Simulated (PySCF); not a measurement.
C₃H₆AuN, triplet, at a GFN2-xTB geometry (such geometries of metal compounds can be far from the true shape) (the multiplicity is a formal guess) (core potentials on Au). Base run: DF-PBE/def2-SV(P) (PySCF).

The PySCF input:
```python
from pyscf import gto, scf, dft

mol = gto.M(
    atom='''
Au    0.251495   -0.043214   -0.350652
C     1.649225    0.484843   -1.841211
H     2.622420    0.655833   -1.402478
H     1.328889    1.372556   -2.368331
H     1.693958   -0.354422   -2.525043
C    -2.258886   -0.760868    2.472980
N    -1.476906    0.413124    2.148691
C    -0.686932    0.606385    1.240851
H    -3.309935   -0.473525    2.459991
H    -1.991792   -1.068536    3.483639
H    -2.093765   -1.592026    1.777189
''',
    basis='def2-sv(p)',
    ecp={'Au': 'def2-sv(p)'},
    charge=0,
    spin=2,
    verbose=4,
)

mf = dft.UKS(mol)
mf.xc = 'pbe'
mf = mf.density_fit(auxbasis='def2-universal-jkfit')
mf.kernel()
mf.analyze()
```

The base run was repeated with changes; each row names its change, and settings that it needs were set with it.

```json
[
 {"change": "base", "ΔE vs base (µEh)": "0.0", "SCF cycles": "15", "<S^2>": "2.005", "outcome": "converged"},
 {"change": "init_guess = atom", "ΔE vs base (µEh)": "0.0", "SCF cycles": "16", "<S^2>": "2.005", "outcome": "converged"},
 {"change": "conv_tol_grad = 1e-7", "ΔE vs base (µEh)": "0.0", "SCF cycles": "21", "<S^2>": "2.005", "outcome": "converged"},
 {"change": "level_shift = 0.1 (with mf.max_cycle = 100)", "ΔE vs base (µEh)": "0.0", "SCF cycles": "18", "<S^2>": "2.005", "outcome": "converged"},
 {"change": "diis_space = 20", "ΔE vs base (µEh)": "0.0", "SCF cycles": "15", "<S^2>": "2.005", "outcome": "converged"},
 {"change": "conv_tol = 1e-7", "ΔE vs base (µEh)": "0.0", "SCF cycles": "13", "<S^2>": "2.005", "outcome": "converged"},
 {"change": "solver = newton", "ΔE vs base (µEh)": "0.0", "SCF cycles": "-", "<S^2>": "2.005", "outcome": "converged"},
 {"change": "level_shift = 0.5 (with mf.max_cycle = 100)", "ΔE vs base (µEh)": "0.0", "SCF cycles": "89", "<S^2>": "2.005", "outcome": "converged"},
 {"change": "level_shift = 1.0 (with mf.max_cycle = 100)", "ΔE vs base (µEh)": "-", "SCF cycles": "100", "<S^2>": "-", "outcome": "not converged"},
 {"change": "conv_tol = 1e-6", "ΔE vs base (µEh)": "0.0", "SCF cycles": "12", "<S^2>": "2.005", "outcome": "converged"},
 {"change": "diis = off (with mf.max_cycle = 100)", "ΔE vs base (µEh)": "-", "SCF cycles": "100", "<S^2>": "-", "outcome": "not converged"},
 {"change": "diis = off; damp = 0.6 (with mf.diis_start_cycle = 200; with mf.max_cycle = 150)", "ΔE vs base (µEh)": "0.0", "SCF cycles": "102", "<S^2>": "2.005", "outcome": "converged"},
 {"change": "diis_space = 4", "ΔE vs base (µEh)": "0.0", "SCF cycles": "28", "<S^2>": "2.005", "outcome": "converged"}
]
```

Open shells are given as the SCF converged; they aren't shown to be the lowest states, and a large step between rows can be another state.
